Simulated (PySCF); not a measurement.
C5H9NO2.
Bonds: O1–N2 (double), N2–O3, N2–C4, C4–C5, C5–C6, C6–C7, C7–C8, C4–C8. Hydrogens: H9 on C4; H10, H11 on C5; H12, H13 on C6; H14, H15 on C7; H16, H17 on C8.

A GFN2-xTB structure was refined with PySCF, PBE0-D3(BJ)/def2-SVP geometry optimisation, gas phase. Its GFN2-xTB values:

| coordinate | GFN2-xTB |
| --- | --- |
| O1=N2 | 1.182 Å |
| N2–O3 | 1.193 Å |
| N2–C4 | 1.453 Å |
| C4–C5 | 1.566 Å |
| C4–H9 | 1.094 Å |
| C5–C6 | 1.526 Å |
| C5–H10 | 1.104 Å |
| C5–H11 | 1.073 Å |
| C6–C7 | 1.517 Å |
| C6–H12 | 1.083 Å |
| C6–H13 | 1.101 Å |
| C7–C8 | 1.540 Å |
| O1–N2–O3 | 124.0° |
| O1–N2–C4 | 120.6° |
| N2–C4–C5 | 107.1° |
| O3–N2–C4 | 115.4° |
| C4–C8–C7 | 106.2° |
| C5–C4–C8 | 104.5° |
| C5–C6–C7 | 102.5° |
| C6–C7–C8 | 103.8° |
| O1–N2–C4–C5 | 82° |
| N2–C4–C8–C7 | 118° |
| C5–C6–C7–C8 | 42° |
| C6–C7–C8–C4 | -28° |

How do these coordinates change at the PBE0-D3(BJ)/def2-SVP level?

| coordinate | PBE0-D3(BJ)/def2-SVP (Å or °) | change |
| --- | --- | --- |
| N2–C4 | 1.507 | +0.054 |
| C4–C5 | 1.537 | -0.029 |
| O1=N2 | 1.211 | +0.029 |
| C5–H11 | 1.100 | +0.027 |
| C6–H12 | 1.101 | +0.018 |
| N2–O3 | 1.208 | +0.015 |
| C6–C7 | 1.527 | +0.010 |
| C7–C8 | 1.538 | -0.002 |
| C5–H10 | 1.102 | -0.002 |
| C5–C6 | 1.525 | -0.001 |
| C4–H9 | 1.095 | +0.001 |
| C6–H13 | 1.100 | -0.001 |
| O1–N2–C4 | 117.8 | -2.8 |
| O3–N2–C4 | 116.8 | +1.4 |
| O1–N2–O3 | 125.3 | +1.3 |
| C5–C4–C8 | 105.8 | +1.3 |
| N2–C4–C5 | 108.3 | +1.2 |
| C6–C7–C8 | 104.5 | +0.7 |
| C4–C8–C7 | 106.1 | -0.1 |
| C5–C6–C7 | 102.6 | +0.1 |
| O1–N2–C4–C5 | 73 | -9 |
| C6–C7–C8–C4 | -23 | +5 |
| C5–C6–C7–C8 | 39 | -3 |
| N2–C4–C8–C7 | 116 | -2 |

The energy falls by 0.161 eV over 7 energy and gradient evaluations, the largest force component goes from 0.0419 to 3.0e-04 Eh/bohr, and the atoms move by 0.090 Å rms after alignment. The bond that changes most is N2–C4 (nitro nitrogen to sp3 carbon bound to nitrogen), which lengthens by 0.054 Å. Bonds longer at the end by more than 0.005 Å: 7 of 17; shorter: 4. Among the dihedrals that turn most is O3–N2–C4–C8, from 151° to 139°. Rotational constants go from 4099, 1603, 1503 to 4057, 1553, 1501 MHz.

The run used 157 basis functions and 56 SCF cycles in all.

PBE0-D3(BJ)/def2-SVP frequencies: not computed here. The numbers are those of one conformer.

Timing: the PBE0-D3(BJ)/def2-SVP geometry optimisation behind this (17 atoms in its input) took 81 s (wall time) on one thread of Arm Neoverse V1, with a peak memory of 0.72 GiB. The host was shared with other jobs.
